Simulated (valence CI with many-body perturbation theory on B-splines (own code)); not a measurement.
No XC: calculated level list

Computed by valence CI with perturbative core correlation (CI+MBPT): three valence electrons over a frozen Dirac-Fock core [Ne], radial functions for each j: 11 s, 11 p, 10 d, 8 f, 5 g, 2 h, with the one-electron correlation potential Σ1, the two-electron term Σ2, the three-electron term Σ3, Breit, model QED; selected CI, second order for the rest, scaled by the run's own slope (own B-spline code, finite nucleus).

The last digits are not significant, and no measured levels were compared; by estimate large intervals hold to a few tenths of a per cent, small ones and those within an open d or f shell to about a per cent.

Levels 46 to 90 of 157, with energies above the lowest level, (3s^2 3p1/2) J=1/2. "Leading %" is the weight of the configuration and term that name the level; weights of strongly mixed levels are sums over their largest components and can fall short, so below about 35 % the name and the second component can differ from the true leading terms, or belong to a minority configuration. In the jj column 3d3/2^4 stands for four electrons in 3d with j = 3/2.

| No. | Configuration | Term | J | E (eV) | Leading % | g | Second component | Leading jj |
| --- | --- | --- | --- | --- | --- | --- | --- | --- |
| 46 | 3s 3d2 | 4F | 5/2 | 4575.7 | 24 | 1.054 | 17 % 3s 3d2 2D | 3s 3d3/2^2 (59 %) |
| 47 | 3s 3p 3d | 2F° | 7/2 | 4596.0 | 70 | 1.179 | 18 % 3s 3p 3d 4D° | 3s 3p3/2 3d5/2 (100 %) |
| 48 | 3s 3d2 | 4P | 1/2 | 4602.1 | 37 | 1.992 | 26 % 3s 3d2 2S | 3s 3d3/2^2 (71 %) |
| 49 | 3s 3p 3d | 2P° | 1/2 | 4606.2 | 82 | 0.747 | 9 % 3s 3p 3d 4D° | 3s 3p3/2 3d5/2 (99 %) |
| 50 | 3s 3p 3d | 2P° | 3/2 | 4624.0 | 72 | 1.284 | 10 % 3s 3p 3d 4P° | 3s 3p3/2 3d5/2 (100 %) |
| 51 | 3s 3p 3d | 2D° | 5/2 | 4626.5 | 61 | 1.107 | 22 % 3s 3p 3d 2F° | 3s 3p3/2 3d5/2 (99 %) |
| 52 | 3p 3d2 | 4G° | 5/2 | 4782.9 | 50 | 0.733 | 37 % 3p 3d2 2F° | 3p1/2 3d3/2^2 (100 %) |
| 53 | 3p2 3d | 4D | 7/2 | 4839.2 | 48 | 1.279 | 27 % 3p2 3d 4F | 3p1/2 3p3/2 3d5/2 (93 %) |
| 54 | 3p2 3d | 2G | 9/2 | 4844.9 | 54 | 1.151 | 28 % 3p2 3d 4F | 3p1/2 3p3/2 3d5/2 (81 %) |
| 55 | 3p 3d2 | 2P° | 1/2 | 4852.5 | 50 | 0.624 | 36 % 3p 3d2 4D° | 3p1/2 3d3/2^2 (100 %) |
| 56 | 3p 3d2 | 2D° | 3/2 | 4854.3 | 43 | 0.786 | 32 % 3p 3d2 4F° | 3p1/2 3d3/2^2 (100 %) |
| 57 | 3p2 3d | 2P | 3/2 | 4855.8 | 50 | 1.301 | 19 % 3p2 3d 4P | 3p1/2 3p3/2 3d5/2 (90 %) |
| 58 | 3p2 3d | 2D | 5/2 | 4858.6 | 38 | 1.107 | 14 % 3p2 3d 2F | 3p1/2 3p3/2 3d5/2 (80 %) |
| 59 | 3s 3d2 | 4F | 7/2 | 4869.1 | 36 | 1.160 | 28 % 3p2 3d 2F | 3p1/2 3p3/2 3d5/2 (51 %) |
| 60 | 3p2 3d | 4P | 5/2 | 4880.5 | 43 | 1.257 | 28 % 3p2 3d 2F | 3p1/2 3p3/2 3d5/2 (89 %) |
| 61 | 3p2 3d | 2P | 1/2 | 4892.2 | 36 | 1.240 | 30 % 3p2 3d 2S | 3p1/2 3p3/2 3d5/2 (71 %) |
| 62 | 3s 3d2 | 4F | 5/2 | 4892.5 | 56 | 1.111 | 17 % 3s 3d2 4P | 3s 3d3/2 3d5/2 (94 %) |
| 63 | 3p2 3d | 2D | 3/2 | 4901.4 | 43 | 1.010 | 15 % 3p2 3d 4D | 3p1/2 3p3/2 3d5/2 (80 %) |
| 64 | 3s 3d2 | 4P | 3/2 | 4903.1 | 74 | 1.444 | 11 % 3s 3d2 2D | 3s 3d3/2 3d5/2 (97 %) |
| 65 | 3s 3d2 | 4F | 7/2 | 4904.1 | 39 | 1.086 | 26 % 3s 3d2 2G | 3s 3d3/2 3d5/2 (64 %) |
| 66 | 3s 3d2 | 2G | 9/2 | 4923.8 | 60 | 1.146 | 22 % 3s 3d2 4F | 3s 3d3/2 3d5/2 (81 %) |
| 67 | 3s 3d2 | 2G | 7/2 | 4934.3 | 53 | 0.994 | 21 % 3s 3d2 2F | 3s 3d3/2 3d5/2 (79 %) |
| 68 | 3s 3d2 | 2F | 5/2 | 4935.1 | 40 | 1.127 | 25 % 3s 3d2 4P | 3s 3d3/2 3d5/2 (74 %) |
| 69 | 3s 3d2 | 2P | 3/2 | 4947.3 | 35 | 1.079 | 18 % 3s 3d2 2D | 3s 3d3/2 3d5/2 (72 %) |
| 70 | 3s 3d2 | 2P | 1/2 | 4960.2 | 46 | 1.251 | 24 % 3s 3d2 4P | 3s 3d3/2 3d5/2 (70 %) |
| 71 | 3p 3d2 | 4G° | 7/2 | 5157.9 | 52 | 0.991 | 16 % 3p 3d2 2G° | 3p1/2 3d3/2 3d5/2 (100 %) |
| 72 | 3p 3d2 | 2D° | 5/2 | 5162.5 | 24 | 1.037 | 23 % 3p 3d2 4F° | 3p1/2 3d3/2 3d5/2 (100 %) |
| 73 | 3p 3d2 | 4D° | 3/2 | 5172.6 | 41 | 1.128 | 19 % 3p 3d2 2D° | 3p1/2 3d3/2 3d5/2 (100 %) |
| 74 | 3p 3d2 | 4P° | 1/2 | 5178.1 | 50 | 1.758 | 28 % 3p 3d2 4D° | 3p1/2 3d3/2 3d5/2 (100 %) |
| 75 | 3p 3d2 | 2H° | 9/2 | 5179.0 | 56 | 0.985 | 31 % 3p 3d2 2G° | 3p1/2 3d3/2 3d5/2 (100 %) |
| 76 | 3p 3d2 | 2D° | 5/2 | 5220.3 | 28 | 1.121 | 17 % 3p 3d2 4D° | 3p1/2 3d3/2 3d5/2 (100 %) |
| 77 | 3p 3d2 | 2F° | 7/2 | 5228.0 | 50 | 1.078 | 29 % 3p 3d2 2G° | 3p1/2 3d3/2 3d5/2 (100 %) |
| 78 | 3p 3d2 | 2P° | 3/2 | 5237.2 | 34 | 1.316 | 23 % 3p 3d2 4D° | 3p1/2 3d3/2 3d5/2 (100 %) |
| 79 | 3s 3d2 | 4F | 9/2 | 5245.3 | 75 | 1.251 | 25 % 3s 3d2 2G | 3s 3d5/2^2 (100 %) |
| 80 | 3s 3d2 | 2D | 5/2 | 5269.2 | 50 | 1.321 | 42 % 3s 3d2 4P | 3s 3d5/2^2 (99 %) |
| 81 | 3s 3d2 | 2F | 7/2 | 5281.6 | 63 | 1.083 | 20 % 3s 3d2 2G | 3s 3d5/2^2 (98 %) |
| 82 | 3s 3d2 | 2D | 3/2 | 5290.3 | 44 | 1.048 | 43 % 3s 3d2 2P | 3s 3d5/2^2 (98 %) |
| 83 | 3s 3d2 | 2S | 1/2 | 5317.8 | 63 | 1.906 | 22 % 3s 3d2 4P | 3s 3d5/2^2 (99 %) |
| 84 | 3p 3d2 | 4D° | 7/2 | 5548.4 | 41 | 1.227 | 28 % 3p 3d2 2F° | 3p1/2 3d5/2^2 (100 %) |
| 85 | 3p 3d2 | 2G° | 9/2 | 5557.4 | 37 | 1.108 | 26 % 3p 3d2 4G° | 3p1/2 3d5/2^2 (100 %) |
| 86 | 3p 3d2 | 2P° | 3/2 | 5566.8 | 30 | 1.294 | 24 % 3p 3d2 2D° | 3p1/2 3d5/2^2 (100 %) |
| 87 | 3p 3d2 | 2F° | 5/2 | 5571.8 | 39 | 1.068 | 29 % 3p 3d2 2D° | 3p1/2 3d5/2^2 (100 %) |
| 88 | 3p 3d2 | 2P° | 1/2 | 5609.8 | 70 | 0.625 | 21 % 3p 3d2 4D° | 3p1/2 3d5/2^2 (100 %) |
| 89 | 3p3 | 2P° | 3/2 | 6023.5 | 50 | 1.300 | 28 % 3p3 2D° | 3p3/2^3 (100 %) |
| 90 | 3p2 3d | 2D | 3/2 | 6315.1 | 31 | 1.151 | 27 % 3p2 3d 4P | 3p3/2^2 3d3/2 (100 %) |

Where two levels of one J and parity lie close, their mixing, g and order are uncertain.

Timing: the run behind this took 52 s on one thread of Intel Xeon Platinum 8559C (Emerald Rapids). The host was shared, so the time is rough.
